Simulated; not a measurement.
Reaction (redistribution): `[F][GeH]` + `C[CH2][In]([OH])[OH]` → `C[CH2][Ge][F]` + `[OH][InH][OH]`

Isolated molecules relaxed with PBE0-D4/def2-TZVP; ΔE leaves out vibrations. CCSD(T)/CBS adds triple-zeta CCSD(T) − MP2 to the extrapolated MP2 energy (def2 sets, frozen cores). DFT in def2-TZVPP. HSE06 is defined as in plane-wave codes. Elements past krypton have def2 core potentials. For Ge, In outer-core shells are correlated without core-valence functions, which leaves a few kJ/mol of doubt a bond. Scalar relativity is left out up to krypton. Each species was taken in one conformer, which may not be the lowest.

| level | ΔE (kJ/mol) | difference from CCSD(T)/CBS |
| --- | --- | --- |
| r2SCAN-D4 | -28.8 | -5.5 |
| B97M-V | -29.6 | -6.3 |
| PBE0-D4 | -26.5 | -3.2 |
| r2SCAN0-D4 | -29.4 | -6.1 |
| HSE06-D4 | -26.2 | -2.9 |
| BHLYP-D4 | -25.1 | -1.8 |
| ωB97X-V | -26.6 | -3.3 |
| B2PLYP | -22.1 | 1.2 |
| r2SCAN0 | -29.5 | -6.2 |
| HSE06 | -25.7 | -2.4 |
| RPA@PBE/def2-TZVPP | -18.7 | 4.6 |
| HF/def2-SVP | -26.7 | -3.4 |
| HF/def2-TZVPP | -24.4 | -1.1 |
| SCS-MP2/def2-TZVPP | -20.1 | 3.2 |
| CCSD(T)/def2-TZVPP | -22.6 | 0.7 |
| CCSD/CBS(def2) | -23.4 | -0.1 |
| CCSD(T)/CBS | -23.3 | 0 |

Largest T1 diagnostic among the species: 0.017.

From BLYP to BHLYP (50 % exact exchange), in def2-TZVPP and without D4, ΔE moves by −6.0 kJ/mol. Leaving LDA and LC-ωPBE aside and taking each functional with its dispersion term where it has one, the values, not all of them listed here, spread over 7.9 kJ/mol, from B97M-V to BLYP-D4. LDA lies −10.4 kJ/mol from PBE without D4.

CCSD(T)/CBS has its own doubt, a few kJ/mol and more with outer-core shells, so smaller differences from it don't rank the levels.

Wall times of runs on species here (3 to 12 atoms): BLYP-D4/def2-TZVPP single point (4 runs), 0.85 to 3.6 s each; LC-wPBE/def2-TZVPP single point (3 runs), 2.2 to 3.3 s each; CCSD(T)/def2-SVP single point (4 runs), 0.85 to 14 s each; wB97X-V/def2-TZVPP single point (4 runs), 3.1 to 10 s each; PBE0-D4/def2-TZVP relaxation (4 runs), 8.5 to 39 s each; PBE0-D4/def2-TZVP vibrational analysis (4 runs), 13 s to 3.6 min each. They ran on 2 to 4 threads of Arm Neoverse V1 (where recorded). Some hosts were shared, and the program was a development build.
